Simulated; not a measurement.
Trial structure: C2H8Ga2 (intended: SMILES [CH3][GaH][CH2][GaH2]), torsions set: C1-Ga2-C3-Ga4 = 120 deg, H5-C1-Ga2-C3 = 120 deg, Ga2-C3-Ga4-H11 = 120 deg.

```xyz
12

C      1.9231     1.4422    -0.0170
Ga     0.9069    -0.2017    -0.6002
C     -0.7101    -0.7482     0.4912
Ga    -2.3223    -0.7650    -0.5473
H      2.9685     1.1944     0.2229
H      1.8320     2.2382    -0.7676
H      1.4539     1.8102     0.9265
H      1.8772    -1.4716    -1.0523
H     -0.5266    -1.7011     1.0005
H     -0.7918     0.0238     1.2993
H     -3.1340    -2.2074    -0.6681
H     -3.4769     0.3862    -0.2880
```
Charge 0, spin multiplicity 1.

Question: Where does a relaxation with B3LYP (VWN5)-D3(BJ)/def2-TZVP, restricted take it?

Answer: After 32 energy evaluations the energy has fallen by 25.2 kcal/mol and the intended bonds are there. The end point (C1): minimum. The set torsions now read 87, 123, 91°.

Final geometry:
Bonds (Å): C1–Ga2 1.982, C1–H5 1.093, C1–H6 1.093, C1–H7 1.090, Ga2–C3 1.980, Ga2–H8 1.579, C3–Ga4 1.967, C3–H9 1.092, C3–H10 1.093, Ga4–H11 1.574, Ga4–H12 1.575; angles (°): Ga2–C1–H5 110.3, Ga2–C1–H6 109.9, Ga2–C1–H7 112.1, H5–C1–H6 106.9, H5–C1–H7 108.8, H6–C1–H7 108.6, C1–Ga2–C3 120.3, C1–Ga2–H8 120.6, C3–Ga2–H8 119.0, Ga2–C3–Ga4 114.0, Ga2–C3–H9 108.2, Ga2–C3–H10 107.2, Ga4–C3–H9 108.6, Ga4–C3–H10 108.0, H9–C3–H10 110.9, C3–Ga4–H11 120.3, C3–Ga4–H12 119.8, H11–Ga4–H12 119.9.

Bonds are judged by distance (1.2 times the sum of covalent radii, 1.32 for bridging hydrogen, 1.5 where pieces are held stiffly; atoms across a flat four-ring of two O, N, S or halogen bridges, and doubly bridged s-block atoms, are not joined).
